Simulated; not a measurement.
The numbers below are computed, except where a source is named.
Pa2+, configuration [Rn] 5f1 6d2 (not the ground configuration). Level of theory: Dirac Kohn-Sham, PBEsol, spin-unpolarised, spherical densities, finite nucleus; open shells fill j = l - 1/2 first; Fermi nuclear charge, rms radius 5.6995 fm (a radial shooting solver on a logarithmic mesh with Libxc functionals).

X-ray form factor f0, the Fourier transform of the density (f0(0) = 89):

sin(theta)/lambda (1/angstrom)  f0 (electrons)
0.05                                    87.838
0.1                                     84.735
0.15                                    80.538
0.2                                     76.025
0.25                                    71.667
0.3                                     67.658
0.4                                     60.728
0.5                                     54.886
0.6                                     49.777
0.8                                     41.335
1                                       34.913
1.25                                    28.758
1.5                                     23.909
2                                       17.447

Timing: the calculation behind this took 0.12 s (wall time) on one thread (processor not recorded).
